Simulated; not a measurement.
Consider the substitution at a C–S bond: `O[SiH2]SC[SiH3]` + `C#CO` → `C#COC[SiH3]` + `O[SiH2]S`.

Computed with an electronic-structure code on PBE0-D4/def2-TZVP structures; ΔE is electronic, products minus reactants. CCSD(T)/CBS is the MP2 limit (def2-TZVPP, def2-QZVPP) plus CCSD(T) − MP2 in def2-TZVPP, frozen cores. This one scheme is used for every species. DFT in def2-TZVPP. B3LYP here is the variant with VWN-RPA as its local correlation; programs differ in this. Each species was taken in one conformer, which may not be the lowest.

Question: Is it downhill or uphill in electronic energy at CCSD(T)/CBS, and by how much? (An estimate is asked.)

Answer: the program gave: Uphill: ΔE = +38.9 kJ/mol.

Question: What do these levels give: r2SCAN-D4, PBE0-D4, B3LYP, MP2/def2-TZVPP, CCSD(T)/def2-TZVPP, MP2/CBS(def2)? (Estimate.)

Answer: Computed: r2SCAN-D4 33.7, PBE0-D4 39.0, B3LYP 23.5, MP2/def2-TZVPP 40.6, CCSD(T)/def2-TZVPP 34.0, MP2/CBS(def2) 45.5 kJ/mol.

Largest T1 diagnostic among the species: 0.013.

In def2-TZVPP, CCSD(T) changes the Hartree–Fock value by +13.5 kJ/mol (the triples alone add +1.8 kJ/mol) and MP2 changes it by +20.1 kJ/mol. The D4 term adds +8.0 kJ/mol with B3LYP and +4.2 kJ/mol with PBE0; it sums over pairs of atoms, weighted by their polarisabilities, and B3LYP, whose exchange is more repulsive, gets the larger term.

Wall-clock times of runs on species here (5 to 13 atoms): PBE0-D4/def2-TZVPP single point (4 runs), 0.45 to 6 s each; MP2/def2-QZVPP single point (3 runs), 21 to 57 s each; PBE0-D4/def2-TZVP relaxation (4 runs), 3.5 to 62 s each; PBE0-D4/def2-TZVP vibrational analysis (3 runs), 10 s to 2.4 min each. They ran on 2 to 4 threads of various AMD EPYC and Arm Neoverse processors. The hosts were shared, and the program was a development build.
